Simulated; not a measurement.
Gas-phase reaction in SMILES: [CH2]C1=CC1 -> [CH]=CC=C
Each molecule is optimised on its own at B3LYP-D3(BJ)/def2-TZVP, one conformer each, not searched for the lowest. Markedly spin-contaminated UHF reference, which strains HF and MP2: [CH2]C1=CC1, [CH]=CC=C. High T1 diagnostic, so coupled cluster is less sure: [CH]=CC=C.

Wanted: isomerisation energy (enthalpy at 298 K, with B3LYP-D3(BJ) rigid-rotor harmonic-oscillator terms), in kcal/mol. Cores are frozen in the correlated levels unless marked. Open shells are spin-unrestricted. Spin-orbit coupling is left out. Non-relativistic. CBS marks a two-point X^-3 extrapolation of the correlation energy; Hartree-Fock from the larger set. [CCSD(T)-MP2]/basis is that difference in the basis named.

```json
[
 {"level": "PBE/def2-TZVPD", "program": "unnamed code", "isomerisation energy (kcal/mol)": "[?]"},
 {"level": "PBE0/def2-TZVP", "program": "unnamed code", "isomerisation energy (kcal/mol)": "1.2"},
 {"level": "SCS-MP2/cc-pVTZ", "program": "unnamed code", "isomerisation energy (kcal/mol)": "4.9"},
 {"level": "RI-MP2/CBS(cc-pVTZ,cc-pVQZ)+[CCSD(T)-MP2]/cc-pVTZ", "program": "unnamed code", "isomerisation energy (kcal/mol)": "-3.8"}
]
```

Q: What belongs in the gaps?

A: 
- PBE/def2-TZVPD, isomerisation energy (kcal/mol): 1.0
